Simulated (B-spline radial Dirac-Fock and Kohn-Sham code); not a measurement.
**Auger decay of the L1 hole in Es⁶⁺**

System: einsteinium as Es⁶⁺, 1s2 2s2 2p6 3s2 3p6 3d10 4s2 4p6 4d10 4f14 5s2 5p6 5d10 5f7 6s2 6p6.

Level of theory: independent-particle rates on relativistic LDA orbitals of the hole state (multipoles up to L = 3, Coulomb Auger matrix elements, transition energies from Dirac-Fock); a radial atomic solver. Kinetic energies are configuration averages from the vacuum level; the two-hole energies are estimated from single-hole states.

| transition | kinetic energy (eV) | width (meV) | share (%) |
| --- | --- | --- | --- |
| L1-L2N6 | 209.9 | 194 | 1.4 |
| L1-L2N7 | 227.9 | 261 | 1.9 |
| L1-L3M3 | 904.2 | 414 | 3.0 |
| L1-L3M4 | 1530.5 | 3370 | 24.5 |
| L1-L3M5 | 1792.7 | 3980 | 29.0 |
| L1-L3N1 | 4353.1 | 252 | 1.8 |
| L1-L3N4 | 5213.0 | 563 | 4.1 |
| L1-L3N5 | 5280.0 | 650 | 4.7 |
| L1-L3N6 | 5690.3 | 331 | 2.4 |
| L1-L3N7 | 5708.4 | 390 | 2.8 |
| L1-L3O5 | 6152.8 | 135 | 1.0 |
| L1-M1M2 | 13036.1 | 193 | 1.4 |
| L1-M1M3 | 14342.8 | 257 | 1.9 |
| L1-M1M4 | 14973.2 | 183 | 1.3 |
| L1-M1M5 | 15224.2 | 209 | 1.5 |
| L1-M4M5 | 17583.1 | 275 | 2.0 |

Coster-Kronig rates are the weakest part of this model and often come out 1.5 to 2.5 times too large. The listed channels hold 85 % of the non-radiative rate. Summed by principal shells, of 13.7 eV in all: LLM 56.5 %, LLN 20.8 %, LMM 10.4 %, LLO 5.1 %, LMN 4.7 %, LMO 1.1 %.

Values without a named source are computed, but for edge energies of neutral atoms, which are taken from tables.
